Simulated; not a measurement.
Nudged elastic band run: FH₅W

Input:

```yaml
crystal:
  periodic: [false, false, false]
  atoms:
    - { symbol: W, position_ang: [0.077879, 0.250341, 0.077879] }
    - { symbol: H, position_ang: [0.426062, -0.05929, 1.699371] }
    - { symbol: H, position_ang: [1.699371, -0.05929, 0.426062] }
    - { symbol: F, position_ang: [-0.305763, 2.005656, -0.305763] }
    - { symbol: H, position_ang: [-1.124457, -0.564887, 0.935868] }
    - { symbol: H, position_ang: [-0.809258, -0.877644, -0.809258] }
    - { symbol: H, position_ang: [0.935868, -0.564887, -1.124457] }
basis:
  gaussian: { orbitals: def2-SVP }
hamiltonian:
  xc: b3lyp
neb:
  order_check: false
  images: 5
  f_tol: 0.05
  max_iterations: 60
  final_atoms:
    - { symbol: W, position_ang: [0.07788669, 0.2503189, 0.0778903] }
    - { symbol: H, position_ang: [0.42601004, -0.05923825, 1.69932095] }
    - { symbol: H, position_ang: [1.69929152, -0.05914547, 0.42608358] }
    - { symbol: F, position_ang: [-0.30575968, 2.00572992, -0.30562239] }
    - { symbol: H, position_ang: [-1.12422688, -0.564964, 0.93550251] }
    - { symbol: H, position_ang: [0.93569035, -0.56479195, -1.12419879] }
    - { symbol: H, position_ang: [-0.80919004, -0.87791015, -0.80927415] }
  initial_path:
    images:
      - { positions_ang: [[0.077879, 0.250341, 0.077879], [0.426062, -0.05929, 1.699371], [1.699371, -0.05929, 0.426062], [-0.305763, 2.005656, -0.305763], [-1.124457, -0.564887, 0.935868], [-0.809258, -0.877644, -0.809258], [0.935868, -0.564887, -1.124457]] }
      - { positions_ang: [[0.05191379, 0.16697255, 0.05191379], [0.60163542, -0.04024908, 1.68854142], [1.68854142, -0.04024908, 0.60163542], [-0.20328191, 1.9538487, -0.20328191], [-1.32297664, -0.37598689, 0.62390669], [-0.54003677, -1.1583503, -0.54003677], [0.62390669, -0.37598689, -1.32297664]] }
      - { positions_ang: [[0.02594857, 0.0836041, 0.02594857], [0.77720884, -0.02120816, 1.67771184], [1.67771184, -0.02120816, 0.77720884], [-0.10080083, 1.9020414, -0.10080083], [-1.52149628, -0.18708679, 0.31194539], [-0.27081553, -1.4390566, -0.27081553], [0.31194539, -0.18708679, -1.52149628]] }
      - { positions_ang: [[-1.664e-05, 0.00023566, -1.664e-05], [0.95278226, -0.00216725, 1.66688226], [1.66688226, -0.00216725, 0.95278226], [0.00168026, 1.8502341, 0.00168026], [-1.72001592, 0.00181332, -1.592e-05], [-0.0015943, -1.7197629, -0.0015943], [-1.592e-05, 0.00181332, -1.72001592]] }
      - { positions_ang: [[0.02595114, 0.08359674, 0.02595234], [0.77719152, -0.02119091, 1.67769515], [1.67768534, -0.02115999, 0.77721603], [-0.10079972, 1.90206604, -0.10075396], [-1.52141957, -0.18711245, 0.31182356], [0.31083392, -1.33477258, -0.3757958], [-0.26974063, -0.29142784, -1.41643533]] }
      - { positions_ang: [[0.05191891, 0.16695782, 0.05192132], [0.60160078, -0.04021458, 1.68850805], [1.68848843, -0.04015273, 0.60164981], [-0.2032797, 1.95389798, -0.20318818], [-1.32282322, -0.37603823, 0.62366303], [0.62326213, -0.94978227, -0.74999729], [-0.53946533, -0.58466899, -1.11285474]] }
      - { positions_ang: [[0.07788669, 0.2503189, 0.0778903], [0.42601004, -0.05923825, 1.69932095], [1.69929152, -0.05914547, 0.42608358], [-0.30575968, 2.00572992, -0.30562239], [-1.12422688, -0.564964, 0.93550251], [0.93569035, -0.56479195, -1.12419879], [-0.80919004, -0.87791015, -0.80927415]] }
```

Run as:

```bash
$ dft run input.yaml --threads 1 --pin off --max-ram 2048MiB --backend cpu --events-out ev --progress --plain --runs-dir out
```

Output, in part (warnings, iteration lines, the closing report on the highest movable image, with atoms numbered from 0):

```
NEB end point (image 0): max|allowed force component| = 2.679e-3 eV/Å (the criterion of neb.relax_end_points is 1.000e-2)
NEB end point (image 6): max|allowed force component| = 8.177e-3 eV/Å (the criterion of neb.relax_end_points is 1.000e-2)
NEB iter   1: max|band force component| = 7.805e0 eV/Å  barrier→ = 4.6490 eV  barrier← = 4.6490 eV  Δτ_max = 0.1981 Å  (325 SCF iters)
NEB iter   2: max|band force component| = 2.119e0 eV/Å  barrier→ = 3.5401 eV  barrier← = 3.5401 eV  Δτ_max = 0.2000 Å  (201 SCF iters)
NEB iter   3: max|band force component| = 1.364e0 eV/Å  barrier→ = 3.0533 eV  barrier← = 3.0533 eV  Δτ_max = 0.2000 Å  (191 SCF iters)
NEB iter   4: max|band force component| = 1.222e0 eV/Å  barrier→ = 2.5554 eV  barrier← = 2.5554 eV  Δτ_max = 0.2000 Å  (193 SCF iters)
NEB iter   5: max|band force component| = 1.607e0 eV/Å  barrier→ = 2.3561 eV  barrier← = 2.3561 eV  Δτ_max = 0.1007 Å  (187 SCF iters)
NEB iter   6: max|band force component| = 1.363e0 eV/Å  barrier→ = 2.2828 eV  barrier← = 2.2828 eV  Δτ_max = 0.1018 Å  (173 SCF iters)
NEB iter   7: max|band force component| = 9.883e-1 eV/Å  barrier→ = 2.3656 eV  barrier← = 2.3656 eV  Δτ_max = 0.1015 Å  (171 SCF iters)
NEB iter   8: max|band force component| = 1.002e0 eV/Å  barrier→ = 2.2640 eV  barrier← = 2.2640 eV  Δτ_max = 0.0503 Å  (171 SCF iters)
NEB iter   9: max|band force component| = 8.228e-1 eV/Å  barrier→ = 2.2423 eV  barrier← = 2.2423 eV  Δτ_max = 0.0505 Å  (169 SCF iters)
NEB iter  10: max|band force component| = 7.323e-1 eV/Å  barrier→ = 2.2213 eV  barrier← = 2.2213 eV  Δτ_max = 0.1018 Å  (168 SCF iters)
NEB iter  11: max|band force component| = 7.218e-1 eV/Å  barrier→ = 2.2223 eV  barrier← = 2.2223 eV  Δτ_max = 0.2000 Å  (169 SCF iters)
NEB iter  12: max|band force component| = 7.543e-1 eV/Å  barrier→ = 2.0775 eV  barrier← = 2.0775 eV  Δτ_max = 0.2000 Å  (167 SCF iters)
NEB iter  13: max|band force component| = 9.041e-1 eV/Å  barrier→ = 2.0168 eV  barrier← = 2.0168 eV  Δτ_max = 0.2000 Å  (171 SCF iters)
NEB iter  14: max|band force component| = 1.276e0 eV/Å  barrier→ = 1.8079 eV  barrier← = 1.8079 eV  Δτ_max = 0.1014 Å  (162 SCF iters)
NEB iter  15: max|band force component| = 1.037e0 eV/Å  barrier→ = 1.7053 eV  barrier← = 1.7053 eV  Δτ_max = 0.2000 Å  (156 SCF iters)
NEB iter  16: max|band force component| = 1.130e0 eV/Å  barrier→ = 1.4567 eV  barrier← = 1.4567 eV  Δτ_max = 0.2000 Å  (162 SCF iters)
NEB iter  17: max|band force component| = 1.042e0 eV/Å  barrier→ = 1.2315 eV  barrier← = 1.2315 eV  Δτ_max = 0.2000 Å  (158 SCF iters)
NEB iter  18: max|band force component| = 9.344e-1 eV/Å  barrier→ = 1.5710 eV  barrier← = 1.5710 eV  Δτ_max = 0.1944 Å  (163 SCF iters)
NEB iter  19: max|band force component| = 6.966e-1 eV/Å  barrier→ = 1.5707 eV  barrier← = 1.5707 eV  Δτ_max = 0.1726 Å  (161 SCF iters)
NEB iter  20: max|band force component| = 5.906e-1 eV/Å  barrier→ = 1.4225 eV  barrier← = 1.4225 eV  Δτ_max = 0.0993 Å  (152 SCF iters)
NEB iter  21: max|band force component| = 3.636e-1 eV/Å  barrier→ = 1.3418 eV  barrier← = 1.3418 eV  CI = image 2  Δτ_max = 0.2000 Å  (152 SCF iters)
NEB iter  22: max|band force component| = 5.056e-1 eV/Å  barrier→ = 1.4094 eV  barrier← = 1.4094 eV  CI = image 2  Δτ_max = 0.0999 Å  (161 SCF iters)
NEB iter  23: max|band force component| = 6.756e-1 eV/Å  barrier→ = 1.3705 eV  barrier← = 1.3705 eV  CI = image 2  Δτ_max = 0.0500 Å  (159 SCF iters)
NEB iter  24: max|band force component| = 5.710e-1 eV/Å  barrier→ = 1.3500 eV  barrier← = 1.3500 eV  CI = image 2  Δτ_max = 0.1005 Å  (150 SCF iters)
NEB iter  25: max|band force component| = 3.844e-1 eV/Å  barrier→ = 1.3186 eV  barrier← = 1.3186 eV  CI = image 2  Δτ_max = 0.1954 Å  (156 SCF iters)
NEB iter  26: max|band force component| = 6.513e-1 eV/Å  barrier→ = 1.2981 eV  barrier← = 1.2981 eV  CI = image 2  Δτ_max = 0.0996 Å  (156 SCF iters)
NEB iter  27: max|band force component| = 3.289e-1 eV/Å  barrier→ = 1.2846 eV  barrier← = 1.2846 eV  CI = image 2  Δτ_max = 0.0387 Å  (153 SCF iters)
NEB iter  28: max|band force component| = 1.980e-1 eV/Å  barrier→ = 1.2840 eV  barrier← = 1.2840 eV  CI = image 2  Δτ_max = 0.0346 Å  (148 SCF iters)
NEB iter  29: max|band force component| = 1.156e-1 eV/Å  barrier→ = 1.2801 eV  barrier← = 1.2801 eV  CI = image 2  Δτ_max = 0.0230 Å  (148 SCF iters)
NEB iter  30: max|band force component| = 6.434e-2 eV/Å  barrier→ = 1.2781 eV  barrier← = 1.2781 eV  CI = image 2  Δτ_max = 0.0208 Å  (141 SCF iters)
NEB iter  31: max|band force component| = 6.292e-2 eV/Å  barrier→ = 1.2769 eV  barrier← = 1.2769 eV  CI = image 2  Δτ_max = 0.0169 Å  (137 SCF iters)
NEB iter  32: max|band force component| = 4.512e-2 eV/Å  barrier→ = 1.2762 eV  barrier← = 1.2762 eV  CI = image 2  Δτ_max = 0.0000 Å  (276 SCF iters)
Total energy: -4620.72596577 eV, -169.8085472014 hartree
Atom 0 at    -0.070835     0.307647     0.116561 Å, force    -0.008223     0.018428     0.008493 eV/Å
Atom 1 at     0.891032     0.215707     1.495648 Å, force    -0.002700    -0.000362    -0.003515 eV/Å
Atom 2 at     1.251820    -0.703949     0.113304 Å, force     0.001002     0.011073    -0.000651 eV/Å
Atom 3 at    -0.105999     2.204862    -0.055991 Å, force     0.013518    -0.015125     0.001175 eV/Å
Atom 4 at    -1.597027    -0.406620     0.292348 Å, force    -0.008538    -0.009377     0.001642 eV/Å
Atom 5 at    -0.153760    -1.443720     0.283826 Å, force     0.002442    -0.000221    -0.001644 eV/Å
Atom 6 at     0.684471    -0.043928    -1.345994 Å, force     0.002500    -0.004418    -0.005500 eV/Å
Dipole moment:    -0.112904     0.077417     0.001279 e Å
```

The forces met the threshold. The profile has 2 maxima (images 2, 4) with wells between them (image 3): this band takes more than one step, which may be the mechanism or a detour left from its start path. A vibrational analysis at the climbing image gives one clearly imaginary mode, 699i cm⁻¹: a first-order saddle point.

Final band:

| image | path coordinate (Å) | energy (kJ/mol) |
| --- | --- | --- |
| 0 | 0.00 | 0.0 |
| 1 | 1.16 | 50.9 |
| 2 | 2.33 | 123.1 |
| 3 | 3.98 | 28.1 |
| 4 | 5.63 | 103.8 |
| 5 | 7.28 | 81.1 |
| 6 | 8.93 | 0.0 |

Time of the run: 6 min on 1 thread of Arm Neoverse V2, with other jobs on the host, peak memory 0.14 GiB.
